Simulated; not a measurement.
U III, configuration [Hg] 5f4 6p5.75 6d0.25 (fractional occupations, a model configuration). Calculated with a radial shooting solver on a logarithmic mesh with Libxc functionals: scalar-relativistic Kohn-Sham, exchange-only r2SCAN, spin-unpolarised, spherical densities, finite nucleus; meta-GGA in the generalised Kohn-Sham scheme; Fermi nuclear charge, rms radius 5.8571 fm.

X-ray form factor f0, the Fourier transform of the density (f0(0) = 90):

sin(theta)/lambda (1/angstrom)  f0 (electrons)
0.05                                    88.923
0.1                                     85.991
0.15                                    81.894
0.2                                     77.337
0.25                                    72.823
0.3                                     68.617
0.4                                     61.367
0.5                                     55.369
0.6                                     50.215
0.8                                     41.788
1                                       35.387
1.25                                    29.212
1.5                                     24.285
2                                       17.593

Timing: the calculation behind this needed 0.2 s of wall time on one thread of Intel Xeon Platinum 8375C. The host was shared, so the time is rough.
